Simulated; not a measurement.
# Energy profile

The step: CH₃F₃OSi ([CH3][O][Si]([F])([F])[F]) → CH₂F₂OSi ([F][Si]1([F])[CH2][O]1) + HF; bonds formed: Si1–C4, F2–H5; bonds broken: Si1–F2, C4–H5 (atoms numbered as in the saddle structure below).

Si1  (-0.804, -0.301, -0.128)
F2  (-0.535, 0.506, 1.680)
O3  (0.138, -0.526, -1.424)
C4  (1.006, 0.149, -0.408)
H5  (0.326, 0.536, 1.087)
F6  (-1.303, -1.645, 0.504)
F7  (-2.017, 0.650, -0.414)
H8  (1.844, -0.488, -0.128)
H9  (1.345, 1.120, -0.770)
(Å)

Electronic energies by CCSD(T) at an estimated basis limit (MP2 extrapolated from triple and quadruple zeta, plus CCSD(T) − MP2 in triple zeta), on PBE0-D4/def2-TZVP structures; CH₃F₃OSi, closed shell; no counterpoise correction. Computed with an electronic-structure code (basis: def2-TZVPP and def2-QZVPP); correlated methods freeze the cores. Extrapolation: Hartree–Fock as exp(−7.88 √X), correlation as X^−2.97.

(1) Give the profile in kcal/mol, counted from the start structure. (Judge from chemistry; the value comes from the calculation.)

T1 diagnostic: at most 0.013. The end structure is not quite a true minimum (one mode of 33i cm⁻¹).

Answers

(1) The calculation gives:
```json
{"point": "start structure", "kcal/mol": "0.00"}
{"point": "saddle", "kcal/mol": "95.98"}
{"point": "end structure", "kcal/mol": "85.73"}
{"point": "separated: CH₂F₂OSi (linked as [F][Si]1([F])[CH2][O]1; Si1, O3, C4, F6, F7, H8, H9; singlet) + HF (F2, H5; singlet)", "kcal/mol": "87.73"}
```

For scale, one of the runs: CCSD(T)/def2-TZVPP, 239 basis functions, launched by `dft run in.yaml --threads 8 --pin off --events-out ev --progress --plain --max-ram 19148MiB`. The run took 87 s on 8 CPU threads of a Oxide Virtual Turin-like (shared host), with 5 GiB of host memory at its peak.
